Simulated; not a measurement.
Reaction (cleavage of the Si–B bond): `C[SiH2]B(C)C` + `FCS` → `C[SiH2]SCF` + `CBC`

Calculated with an electronic-structure code (gas phase, PBE0-D4/def2-TZVP geometries, no zero-point term in ΔE). CCSD(T)/CBS adds triple-zeta CCSD(T) − MP2 to the extrapolated MP2 energy (def2 sets, frozen cores). DFT in def2-TZVPP. B3LYP here is the variant with VWN-RPA as its local correlation; programs differ in this. One conformer a species, not always the lowest.

| level | ΔE (kcal/mol) |
| --- | --- |
| B3LYP-D4 | -19.7 |
| HF/def2-QZVPP | -21.7 |
| SCS-MP2/def2-QZVPP | -21.4 |
| MP2/CBS(def2) | -22.2 |

**Question.** What does CCSD(T)/CBS give? (Estimate.)

**Answer.** The program gave: -20.0 kcal/mol. The listed levels differ from it by 0.3, -1.7, -1.4, -2.2 kcal/mol.

Largest T1 diagnostic among the species: 0.011.

From PBE to PBE0 (25 % exact exchange), in def2-TZVPP and without D4, ΔE moves by −0.9 kcal/mol.

CCSD(T)/CBS has its own doubt, a few kJ/mol and more with outer-core shells, so smaller differences from it don't rank the levels.

Wall times of runs on species here (6 to 16 atoms): PBE0-D4/def2-TZVPP single point (4 runs), 1.4 to 3.5 s each; CCSD(T)/def2-TZVPP single point (4 runs), 14 s to 16 min each. They ran on 2 to 4 threads of Arm Neoverse V1 or Arm Neoverse V2 (where recorded). Some hosts were shared with other jobs. The program was a development build.
